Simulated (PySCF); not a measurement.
Rigid-rotor lines calculated for a species of formula C2H2BF (commonest isotopes; PBE0-D3(BJ)/def2-SVP geometry optimisation, gas phase in PySCF 2.14.0), labelled J(Ka,Kc):

| transition | MHz |
| --- | --- |
| 2(1,1) ← 1(1,0) | 16658.7 |
| 2(1,2) ← 1(1,1) | 16027.0 |
| 1(1,1) ← 0(0,0) | 56701.8 |
| 1(0,1) ← 0(0,0) | 8171.4 |
| 2(0,2) ← 1(0,1) | 16341.3 |

**Question.** Find the rotational constants.

**Answer.** 1(0,1) ← 0(0,0) is B + C, 2(1,1) ← 1(1,0) is 3B + C and 2(1,2) ← 1(1,1) is B + 3C, so B − C is half the difference of the last two, 315.9 MHz. 1(1,1) ← 0(0,0) is A + C. A = 52774.0, B = 4243.6, C = 3927.8 MHz.

**Question.** What moments of inertia, asymmetry and inertial defect follow?

**Answer.** I = 505379 MHz·u·Å² over each constant: Ia = 9.58, Ib = 119.09, Ic = 128.67 u·Å²; κ = (2B − A − C)/(A − C) = -0.987 (near-prolate asymmetric top); Δ = Ic − Ia − Ib = 0.00 u·Å².

**Question.** Which dipole components do these lines need?

**Answer.** μa and μb (a-type: ΔKa even, ΔKc odd; b-type: both odd). The calculation gives |μa| = 1.53 D, |μb| = 0.19 D, |μc| = 0.00 D.

**Question.** Predict further lines from these constants: 4(3,1) ← 3(3,0); 3(3,0) ← 3(2,1); 4(3,1) ← 3(2,2); 2(2,1) ← 2(1,2); 3(2,1) ← 3(1,2); 4(2,2) ← 3(2,1); 3(2,1) ← 2(2,0); 2(2,0) ← 2(1,1); 3(2,1) ← 2(1,2); 4(4,0) ← 3(3,1); 2(2,1) ← 1(1,0); 4(4,1) ← 3(3,0); 1(1,0) ← 1(1,1); 4(4,1) ← 4(3,2); 4(1,4) ← 3(1,3).

**Answer.** 
```
     transition     MHz  type  branch
1(1,0) ← 1(1,1)     316     a       Q
3(2,1) ← 2(2,0)   24520     a       R
4(1,4) ← 3(1,3)   32051     a       R
4(3,1) ← 3(3,0)   32689     a       R
4(2,2) ← 3(2,1)   32700     a       R
3(2,1) ← 3(1,2)  145126     b       Q
2(2,0) ← 2(1,1)  145593     b       Q
2(2,1) ← 2(1,2)  146539     b       Q
2(2,1) ← 1(1,0)  162250     b       R
3(2,1) ← 2(1,2)  171061     b       R
3(3,0) ← 3(2,1)  243435     b       Q
4(3,1) ← 3(2,2)  276131     b       R
4(4,1) ← 4(3,2)  340815     b       Q
4(4,1) ← 3(3,0)  373504     b       R
4(4,0) ← 3(3,1)  373504     b       R
```

**Question.** Which structure gave them?

**Answer.** `C#CBF`, point group Cs. Three constants can't fix a structure by themselves; this is the one that was computed:
```
atom  x, y, z in Å
C1     1.482    0.463   -0.331
C2     0.366    0.147    0.038
B3    -1.035   -0.291    0.456
F4    -1.626    0.305    1.474
H5     2.468    0.745   -0.655
H6    -1.631   -1.174   -0.111
```

PBE0-D3(BJ)/def2-SVP frequencies: not computed here. Zero-point vibration and centrifugal distortion are left out. Quadrupole hyperfine structure (11B) is left out.

The PBE0-D3(BJ)/def2-SVP geometry optimisation behind this (6 atoms in its input) took 7.9 s of wall time on one thread of Intel Xeon Platinum 8559C, with a peak memory of 0.3 GiB. The host was shared, so the time is rough.
